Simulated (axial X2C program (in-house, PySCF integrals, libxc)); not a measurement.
## Outer orbitals of RaO⁺ at 2.133 Å, PBE0

Calculated with an axial X2C code built on PySCF integrals. Spin-free means the one-electron spin-free X2C Hamiltonian; two-component (2c) means X2C with spin–orbit coupling and atomic mean-field two-electron Coulomb and Gaunt terms, so the difference of the two also holds small scalar two-electron terms. Basis: Ra dyall-cv3z [15s17p11d7f1g], O dyall-av3z [7s6p3d2f] (cores contracted in-house); Gaussian nuclei, density fitting, unrestricted open shells. Masses: Ra 226.025 u, O 15.995 u.

The distance is close to the 2c PBE0 minimum; the highest filled and lowest empty levels are listed.

Spin-free orbitals, state M_S = 1/2, Λ = 0 (beyond evenly filled blocks: σα) (Löwdin shares):

```
symmetry  occupied  ε (eV)            atomic character
      σα       yes  -30.56  72% O s, 15% Ra p, 5% Ra d
      σβ       yes  -28.63  67% O s, 21% Ra p, 5% Ra d
     π+α       yes  -23.26                    96% Ra p
     π-α       yes  -23.26                    96% Ra p
     π+β       yes  -23.20                    96% Ra p
     π-β       yes  -23.20                    96% Ra p
      σα       yes  -22.65  67% Ra p, 15% O p, 12% O s
      σβ       yes  -21.79   68% Ra p, 16% O s, 7% O p
      σα       yes  -14.25  75% O p, 10% Ra p, 9% Ra d
     π+α       yes  -13.04   87% O p, 8% Ra d, 4% Ra f
     π-α       yes  -13.04   87% O p, 8% Ra d, 4% Ra f
     π-β       yes  -12.36   85% O p, 9% Ra d, 4% Ra f
     π+β       yes  -12.36   85% O p, 9% Ra d, 4% Ra f
      σβ        no   -7.87  69% O p, 16% Ra d, 8% Ra p
      σα        no   -6.24  75% Ra s, 7% Ra d, 7% Ra p
      σβ        no   -6.20  73% Ra s, 10% Ra d, 6% O p
     δ+α        no   -4.74                    98% Ra d
     δ-α        no   -4.74                    98% Ra d
```

Spinors with spin–orbit coupling (state Ω = 1/2):

| ω | occupied | ε (eV) | atomic character | λ mixture |
| --- | --- | --- | --- | --- |
| 1/2 | yes | -30.73 | 67% O s, 21% Ra p, 5% Ra d | 97% σ, 3% π |
| -1/2 | yes | -29.07 | 50% O s, 40% Ra p, 4% Ra d | 88% σ, 12% π |
| 1/2 | yes | -26.77 | 83% Ra p, 10% O s, 2% O p | 69% π, 31% σ |
| -1/2 | yes | -26.38 | 70% Ra p, 23% O s, 2% Ra d | 65% π, 35% σ |
| 3/2 | yes | -21.62 | 96% Ra p, 2% O p | 100% π |
| -3/2 | yes | -21.57 | 96% Ra p, 2% O p | 100% π |
| 1/2 | yes | -21.39 | 73% Ra p, 15% O p, 7% O s | 73% σ, 27% π |
| -1/2 | yes | -20.68 | 76% Ra p, 10% O s, 7% O p | 77% σ, 23% π |
| 1/2 | yes | -14.23 | 74% O p, 12% Ra p, 9% Ra d | 99% σ, 1% π |
| -1/2 | yes | -13.09 | 87% O p, 8% Ra d, 4% Ra f | 100% π |
| 3/2 | yes | -13.02 | 86% O p, 8% Ra d, 4% Ra f | 100% π |
| 1/2 | yes | -12.41 | 85% O p, 9% Ra d, 4% Ra f | 100% π |
| -3/2 | yes | -12.35 | 84% O p, 9% Ra d, 5% Ra f | 100% π |
| -1/2 | no | -7.90 | 69% O p, 16% Ra d, 8% Ra p | 100% σ |
| 1/2 | no | -6.27 | 74% Ra s, 7% Ra d, 7% Ra p | 100% σ |
| -1/2 | no | -6.23 | 73% Ra s, 10% Ra d, 6% O p | 100% σ |
| -3/2 | no | -4.88 | 98% Ra d | 99% δ, 1% π |

Question: How does the gap between the highest filled and lowest empty level change from the spin-free to the 2c table?

Answer: From 4.49 to 4.45 eV at PBE0, a change of -0.04 eV.

Mulliken charges and populations of the two-component result (they depend on the basis, above all on diffuse functions):

Ra 1.75 e (s 11.98 p 29.90 d 30.31 f 14.08), O -0.75 e (s 4.03 p 4.69 d 0.03). ⟨Lz⟩ = 0.00 ħ and ⟨Sz⟩ = 0.50 ħ (0.05 and 0.45 on the two atoms), which add up to Ω.

The state is one determinant whose occupation by symmetry is held fixed; it was picked as the lowest of a PBE0 search that is not exhaustive. Density functionals use the spin component along the axis (collinear). PBE0 can misorder states that lie within some tenths of an eV, so this need not be the ground state of the molecule. The nearest other spin-free determinant of the search, M_S = 1/2, Λ = 1, lies 0.49 eV up at the distance of the search.

Time and hardware: 3 timed runs behind this (inputs of 2 atoms) took 7.9 to 76 s of wall time each, on one thread of Arm Neoverse V1. The hosts were shared with other jobs, which can slow a run.
